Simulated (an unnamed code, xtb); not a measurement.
One start, two levels: C2H8F2Si2 (intended: SMILES F[SiH2]CC[SiH2]F), bond C4-H12 stretched by 0.5 A.

```xyz
14

F      1.1445     2.3927    -0.8680
Si    -0.3772     1.8264    -0.4124
C     -0.5791     0.0400    -0.9622
C      0.5256    -0.8757    -0.4255
Si     0.3056    -1.2955     1.3938
F     -1.2145    -1.9836     1.6385
H     -0.5251     1.9288     1.0463
H     -1.4141     2.6476    -1.0540
H     -0.5406     0.0314    -2.0718
H     -1.5797    -0.3314    -0.6542
H      0.4997    -1.8323    -0.9888
H      1.9746    -0.2100    -0.6514
H      0.4361    -0.0831     2.2143
H      1.3443    -2.2553     1.7954
```
Charge 0, spin multiplicity 1.

With GFN2-xTB in xtb the first stationary point (minimum) lies 46.0 kcal/mol below the start; the intended bonds are there; point group C2.

Question: What does PBE0/def2-TZVP, restricted in the unnamed code give from the same start?

Answer: The same connectivity: the first stationary point (minimum) lies 49.7 kcal/mol below the start; the intended bonds are there; point group C2.
Bond lengths (Å): F1–Si2 1.606, Si2–C3 1.864, Si2–H7 1.484, Si2–H8 1.484, C3–C4 1.536, C3–H9 1.097, C3–H10 1.097, C4–Si5 1.864, C4–H11 1.097, C4–H12 1.097, Si5–F6 1.606, Si5–H13 1.484, Si5–H14 1.484; angles (°): F1–Si2–C3 108.6, F1–Si2–H7 107.0, F1–Si2–H8 107.8, C3–Si2–H7 112.9, C3–Si2–H8 110.3, H7–Si2–H8 110.0, Si2–C3–C4 116.4, Si2–C3–H9 106.3, Si2–C3–H10 107.4, C4–C3–H9 109.9, C4–C3–H10 110.8, H9–C3–H10 105.4, C3–C4–Si5 116.4, C3–C4–H11 109.9 (the first ones only).  Bonds are judged by distance (1.2 times the sum of covalent radii, 1.32 for bridging hydrogen, 1.5 where pieces are held stiffly; atoms across a flat four-ring of two O, N, S or halogen bridges, and doubly bridged s-block atoms, are not joined).
